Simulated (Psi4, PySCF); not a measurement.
C2H7AlO (SMILES C[O][AlH][CH3]), singlet, geometry from GFN2-xTB (such geometries of metal compounds can be far from the true shape). Base run: PBE/6-31G, TDDFT run with PySCF.

PySCF was given this input:
```python
from pyscf import gto, scf, dft, tdscf

mol = gto.Mole()
mol.atom = '''
    Al   -0.537485    0.520755    0.380482
    H    -2.048435    0.620966    0.616850
    C     0.762295    1.871223    1.057546
    H     1.501327    1.429876    1.734443
    H     0.266985    2.676165    1.604962
    H     1.333831    2.337132    0.247945
    O    -0.114477   -0.816681   -0.487025
    C     0.222823   -1.957066   -1.223050
    H     0.135717   -1.750324   -2.292498
    H     1.250610   -2.254978   -1.002738
    H    -0.447621   -2.780149   -0.966004
'''
mol.basis = '6-31g'
mol.charge = 0
mol.spin = 0
mol.verbose = 4
mol.build()

mf = dft.RKS(mol)
mf.xc = 'pbe'
mf.kernel()
td = mf.TDDFT()
td.nstates = 5
td.kernel()
td.analyze()
```

Programs used: Psi4, PySCF; a row that names a program was run with it.

Each row names what was changed in the base input (with any setting that the change needs).

```tsv
change	first excitation (eV)	oscillator strength of the first	second (eV)
base	4.65	0.001	5.97
functional = blyp	4.65	0.001	5.96
functional = m062x	5.38	0.002	6.92
functional = hf	?	0.002	?
basis = 6-31G*	?	0.001	?
nstates = 2	4.65	0.001	5.97
nstates = 15	4.65	0.001	5.97
guess vectors = 13 for 5 states	4.65	0.001	5.97
functional = camb3lyp	5.39	0.002	6.90
states = triplets; response = Tamm-Dancoff	?	-	?
code = psi4	4.65	0.001	5.97
```

Q: Some entries are withheld; supply them.

A: 
- functional = hf, first excitation (eV): 6.71
- functional = hf, second (eV): 8.43
- basis = 6-31G*, first excitation (eV): 4.81
- basis = 6-31G*, second (eV): 6.00
- states = triplets; response = Tamm-Dancoff, first excitation (eV): 4.46
- states = triplets; response = Tamm-Dancoff, second (eV): 4.95

An iterative solver can miss low states, so a row lists the states that it found.
